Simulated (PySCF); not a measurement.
Compound: Cu(IH)(vinyl), C₅H₇CuN₂ (singlet state).
SMILES: `C=[CH][Cu]<-[c-]1[nH]cc[nH+]1`

A linear-response calculation (PySCF, def2-SVPD basis, gas phase, vertical, core orbitals frozen in the response) gave these numbers; the functional is withheld.

Orbital energies (eV): HOMO-3 -8.27, HOMO-2 -8.16, HOMO-1 -7.04, HOMO -6.68, LUMO 0.54, LUMO+1 0.57, LUMO+2 0.84.

```tsv
state	E (eV)	f	main configurations (H = HOMO, L = LUMO)
S1	4.10	0.027	H→L+1 (82%)
S2	4.61	0.055	H→L+2 (74%), H→L+5 (11%)
S3	4.66	0.0040	H-1→L+1 (68%), H-6→L+1 (24%)
S4	4.89	0.0055	H→L (49%), H-2→L+1 (18%), H-3→L+1 (11%)
S5	5.00	0.0011	H-5→L+1 (82%)
S6	5.03	0.0079	H-4→L+1 (84%)
```

Triplets, Tamm–Dancoff:

| state | E (eV) | λ (nm) | main configurations (H = HOMO, L = LUMO) |
| --- | --- | --- | --- |
| T1 | 3.76 | 329.4 | H→L+1 (77%) |
| T2 | 4.00 | 309.8 | H-1→L+9 (40%), H-1→L+2 (30%), H-1→L+5 (13%) |
| T3 | 4.07 | 304.6 | H→L+2 (66%), H→L+5 (16%), H→L+9 (12%) |
| T4 | 4.53 | 273.8 | H-2→L+1 (35%), H-3→L+1 (24%), H-1→L+1 (22%) |

Vertical ionisation energy by ΔSCF with the same functional: 7.30 eV. Mean static polarisability: 101.1 au.

Question: Name the functional.
A. CAM-B3LYP
B. PBE
C. PBE0
D. HF

Answer: A. CAM-B3LYP is range-separated, 19% exact exchange at short range and 65% at long range (ω = 0.33 bohr⁻¹). In this run −ε(HOMO) = 6.68 eV differs from the ΔSCF value by -0.62 eV, and S1 differs from the orbital gap of 7.22 eV by -3.12 eV. The ratio −ε(HOMO)/IP is 0.91. Small neutral molecules mostly give 0.85 to 0.93 with CAM-B3LYP, 0.5 to 0.7 with PBE, 0.7 to 0.83 with PBE0; with Hartree–Fock the ratio is 1 or more (Koopmans' value less the relaxation energy is the ΔSCF value). The other options: PBE, a GGA without exact exchange; HF, time-dependent Hartree–Fock, 100% exact exchange; PBE0, a global hybrid with 25% exact exchange.

Level of theory: PySCF 2.14.0, density-fitted response routines, TDDFT CAM-B3LYP/def2-SVPD, vertical, gas phase, core orbitals frozen in the response. Isolated species at its PBE0-D3(BJ)/def2-SVP geometry, gas phase.

Time and hardware: the TDDFT CAM-B3LYP/def2-SVPD run behind this (15 atoms in its input) took 7.5 min of wall time on one thread of Intel Xeon at 2.5 GHz, with a peak memory of 1.4 GiB. The host was shared with other jobs, which can slow a run.
